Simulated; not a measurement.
`O=C[SiH](O)S` + CH₃OH → `O=C[SiH](O)CO` + H₂S  (formal exchange of groups at the Si–S bond)

Isolated molecules relaxed with PBE0-D4/def2-TZVP; ΔE leaves out vibrations. CCSD(T)/CBS is the MP2 limit (def2-TZVPP, def2-QZVPP) plus CCSD(T) − MP2 in def2-TZVPP, frozen cores. This one scheme is used for every species. DFT in def2-TZVPP. One conformer a species, not always the lowest.

`O=C[SiH](O)S`:

Cartesian coordinates in Å:
```
O 0.541 -1.451 1.362
C -0.365 -1.142 0.623
Si -0.009 0.174 -0.732
O 1.602 0.407 -0.608
S -1.207 1.889 -0.362
H -1.372 -1.592 0.770
H -0.412 -0.267 -2.087
H 1.983 -0.072 0.138
H -0.761 2.055 0.896
```

CH₃OH:

Z-matrix (Å, degrees):
```
C
O 1 1.409
H 1 1.097 2 112.4
H 1 1.090 2 107.0 3 -118.5
H 1 1.097 2 112.4 3 123.0
H 2 0.959 1 108.5 3 -61.6
```

`O=C[SiH](O)CO`:

Cartesian coordinates in Å:
```
O 0.212 2.578 -0.175
C -0.551 1.688 -0.481
Si -0.497 0.077 0.570
O 0.768 0.350 1.583
C -0.077 -1.435 -0.463
O 1.219 -1.303 -1.026
H -1.241 1.840 -1.341
H -1.796 -0.086 1.281
H 1.087 1.259 1.527
H -0.781 -1.540 -1.294
H -0.171 -2.353 0.136
H 1.828 -1.075 -0.317
```

H₂S:

Cartesian coordinates in Å:
```
S -0.011 0.486 0.384
H 0.189 0.349 -0.935
H -0.178 -0.835 0.551
```

```csv
level,ΔE (kJ/mol)
B2PLYP,78.1
CCSD/def2-TZVPP,74.5
```

Task: What does CCSD(T)/CBS give? (Best estimate.)

Result: the program gave: +77.8 kJ/mol. The listed levels differ from it by 0.3, -3.3 kJ/mol.

Largest T1 diagnostic among the species: 0.014.

CCSD(T)/CBS has its own doubt, a few kJ/mol and more with outer-core shells, so smaller differences from it don't rank the levels.

Wall times of runs on species here (3 to 12 atoms): PBE0-D4/def2-TZVPP single point (4 runs), 0.25 to 9.5 s each on 2 to 4 threads; PBE0-D4/def2-TZVP relaxation (4 runs), 0.6 s to 3.4 min each on 2 to 4 threads; CCSD(T)/def2-TZVPP single point (4 runs), 0.3 s to 6.7 min each on 2 to 4 threads; CCSD(T)/def2-QZVPP single point (2 runs), 8 to 87 s each on 2 threads. They ran on Intel Xeon Platinum 8488C or Intel Xeon at 2.5 GHz (where recorded). Some hosts were shared, so the times are rough. The program was a development build.
